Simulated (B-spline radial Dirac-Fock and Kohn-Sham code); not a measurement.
In the model described below, an N2 (4p1/2) vacancy in francium as Fr³⁺, 1s2 2s2 2p6 3s2 3p6 3d10 4s2 4p6 4d10 4f14 5s2 5p6 5d10 6s2 6p4, lives for 0.050 fs, which corresponds to a natural width of 13.2 eV. Out of 1000 such holes, about 0.41 decay by emitting a photon, 973 by a Coster-Kronig transition that moves the hole within the N shell, and the rest by ordinary Auger emission. The strongest X-ray line is N2-N4 at 406.0 eV, with 74 % of the radiative rate. The strongest electron group is N2-N4N7 near 81 eV, with 27 % of the non-radiative rate. The Coster-Kronig yields by final subshell (the deeper hole where both stay in the shell) are N3 0.042, N4 0.651, N5 0.127, N6 0.079, N7 0.073. Independent-particle models tend to overestimate Coster-Kronig rates.

Calculated with a radial atomic solver, using one-electron (LDA, Dirac) transition rates at Dirac-Fock energies.
